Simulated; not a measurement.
The numbers below are computed, except where a source is named.
Os III, configuration [Xe] 4f14 5d6. Code: a radial shooting solver on a logarithmic mesh with Libxc functionals. Model: scalar-relativistic Kohn-Sham, TASK exchange with Perdew-Wang LDA correlation, spin-polarised, spherical densities, finite nucleus; open shells are filled with parallel spins first (spin-orbit coupling, left out, can overturn this in heavy ions); meta-GGA in the generalised Kohn-Sham scheme; Fermi nuclear charge, rms radius 5.4126 fm.

Radial electron density D(r) = 4 pi r^2 rho(r):

```
   r/bohr * D(r) (the largest magnitude, 140, reaches the edge; | marks zero)
 0.002798 |             *
 0.003232 |                *
 0.003732 |                   *
  0.00431 |                      *
 0.004978 |                          *
 0.005749 |                             *
 0.006639 |                                 *
 0.007668 |                                   *
 0.008855 |                                      *
  0.01023 |                                       *
  0.01181 |                                        *
  0.01364 |                                        *
  0.01575 |                                      *
  0.01819 |                                     *
  0.02101 |                                    *
  0.02426 |                                   *
  0.02802 |                                     *
  0.03236 |                                        *
  0.03738 |                                             *
  0.04317 |                                                  *
  0.04985 |                                                      *
  0.05757 |                                                      *
  0.06596 |                                                   *
  0.07617 |                                               *
  0.08797 |                                           *
   0.1016 |                                          *
   0.1173 |                                            *
   0.1355 |                                                *
   0.1565 |                                                  *
   0.1807 |                                              *
   0.2087 |                                     *
   0.2411 |                             *
   0.2784 |                          *
   0.3215 |                           *
   0.3713 |                              *
   0.4288 |                              *
   0.4952 |                          *
   0.5719 |                   *
   0.6605 |             *
   0.7628 |         *
    0.881 |       *
    1.017 |      *
    1.175 |     *
    1.357 |   *
    1.567 |  *
     1.81 | *
     2.09 |*
    2.414 |*
    2.788 *
     3.22 *
    3.718 *
    4.294 *
    4.959 *
    5.727 *
```

D(r) has 4 maxima, at r = 0.0119, 0.0549, 0.152, 0.399 bohr, and minima at 0.0229, 0.0984, 0.283 bohr, inside which lie 1.89, 11.06, 29.92 electrons.

Time and hardware: the run behind this took 0.33 s on one thread (processor not recorded).
